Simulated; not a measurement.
Q: The rutherfordium ion Rf2+, [Rn] 5f14 7s2. All-electron calculation, non-relativistic Kohn-Sham, LDA (Slater exchange, Perdew-Wang correlation), spin-polarised, spherical densities, point nucleus. Program: a radial shooting solver on a logarithmic mesh with Libxc functionals. Every spin shell is full or empty, so the densities are truly spherical. Functionals are evaluated on that one density, not self-consistently. Rank these exchange functionals by their error against the exact value of the orbitals, and give that value: LDA, B88, PBE, PBEsol, revPBE, PW86, OPTX, WC, APBE, revTPSS, r2SCAN, Tao-Mo, MVS.

A: Exact: -527.341 hartree. From best to worst, with 100 (|E| - |E exact|)/|E exact| (equal figures are ties): MVS +0.04, B88 +0.08, APBE +0.22, r2SCAN -0.22, revPBE -0.23, PBE -0.30, PW86 -0.44, WC -0.53, Tao-Mo -0.80, revTPSS -0.86, PBEsol -1.58, OPTX +2.23, LDA -3.34.

The calculation behind this took 0.52 s of wall time on one thread (processor not recorded).
